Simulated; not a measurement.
`O=C=[N][Sn]([F])([F])[F]`. Total charge 0; spin multiplicity 1. Sn: def2 effective core potential. The structure was optimised at the PBE0-D4/def2-TZVP level. It is one conformer, not always the lowest.

```xyz
7

O    -2.169    2.107    0.347
C    -1.161    1.571    0.155
N    -0.068    1.098   -0.060
Sn    0.650   -0.728   -0.097
F    -0.136   -1.769   -1.455
F     0.388   -1.627    1.536
F     2.497   -0.654   -0.426
```

(1) What is the dipole moment at B3LYP/def2-TZVPP? (Estimate.)

(2) And with PBE, r2SCAN, ωB97M-V? (An estimate is asked.)

(3) Give the Mulliken charges with B3LYP, PBE, ωB97M-V in def2-TZVPP. (An estimate is asked.)

## Answers

(1) The program gave: 0.78 D, with components (-0.18, 0.76, -0.01) D in this frame, pointing from negative to positive charge.

(2) The calculation gave: PBE 0.75 D, r2SCAN 0.77 D, ωB97M-V 0.76 D.

(3) The calculation gave: 
| atom | B3LYP | PBE | ωB97M-V |
| --- | --- | --- | --- |
| O1 | -0.16 | -0.12 | -0.19 |
| C2 | 0.25 | 0.17 | 0.33 |
| N3 | -0.39 | -0.32 | -0.45 |
| Sn4 | 1.61 | 1.44 | 1.60 |
| F5 | -0.43 | -0.39 | -0.43 |
| F6 | -0.43 | -0.39 | -0.43 |
| F7 | -0.43 | -0.39 | -0.43 |

B3LYP here is the variant with VWN-RPA as its local correlation; programs differ in this.

Wall-clock times of runs on this molecule (7 atoms): PBE0-D4/def2-TZVPP single point, 2.8 s; B97M-V/def2-TZVPP single point, 7.5 s; wB97M-V/def2-TZVPP single point, 10 s; PBE0-D4/def2-TZVP relaxation, 32 s; PBE0-D4/def2-TZVP vibrational analysis, 2.2 min. They ran on 4 threads of Arm Neoverse V2. The hosts were shared with other jobs. The program was a development build.
